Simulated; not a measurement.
Reactions of `NC(N)([SiH3])S`.

Calculated with an electronic-structure code (gas phase, PBE0-D4/def2-TZVP geometries, no zero-point term in ΔE). CBS: MP2 limit from def2 TZ/QZ plus the TZ coupled-cluster correction, frozen cores. This one scheme is used for every species. Functionals use def2-TZVPP. B3LYP here is the variant with VWN-RPA as its local correlation; programs differ in this. def2 core potentials past Kr. For Ga, Sn outer-core shells are correlated without core-valence functions, which leaves a few kJ/mol of doubt a bond. Scalar relativity is left out up to krypton. One conformer a species, not always the lowest.

```csv
reaction,PBE0-D4 (eV),ωB97X-V (eV),B3LYP-D4 (eV),CCSD(T)/CBS(def2) (eV)
`NC(N)([SiH3])S` → `NC(S)N[SiH3]`,-0.69,-0.76,-0.73,-0.74
`NC(N)([SiH3])S` + `BNCC` → `BN([SiH3])CC` + `NC(N)S`,-0.51,-0.59,-0.54,-0.59
`NC(N)([SiH3])S` + `C[S][Sn][OH]` → `C[S][Sn][O][SiH3]` + `NC(N)S`,-1.26,-1.35,-1.35,-1.36
`NC(N)([SiH3])S` + `[OH][AlH2]` → `[AlH2][O][SiH3]` + `NC(N)S`,-1.25,-1.36,-1.34,-1.34
`NC(N)([SiH3])S` + `O=CO[SiH2]F` → `O=C([SiH3])O[SiH2]F` + `NC(N)S`,-0.08,-0.12,-0.08,-0.10
`NC(N)([SiH3])S` + `C[NH][SnH3]` → `C[NH][SnH2][SiH3]` + `NC(N)S`,-0.58,-0.52,-0.51,-0.55
`NC(N)([SiH3])S` + `C[O][Ga]([OH])[SH]` → `C[O][Ga]([SH])[O][SiH3]` + `NC(N)S`,-1.17,-1.28,-1.26,-1.26
```

Largest T1 diagnostic: 0.016, for `C[S][Sn][OH]`.

Wall times of runs on species here (5 to 15 atoms): PBE0-D4/def2-TZVPP single point (15 runs), 0.7 to 8 s each on 2 to 4 threads, plus one NVIDIA H100 GPU for 2 of the runs; PBE0-D4/def2-TZVP vibrational analysis (9 runs), 22 s to 7.2 min each on 2 to 4 threads. They ran on various AMD EPYC, Arm Neoverse and Intel Xeon processors (where recorded). Some hosts and some GPUs were shared, so the times are rough. The program was a development build.
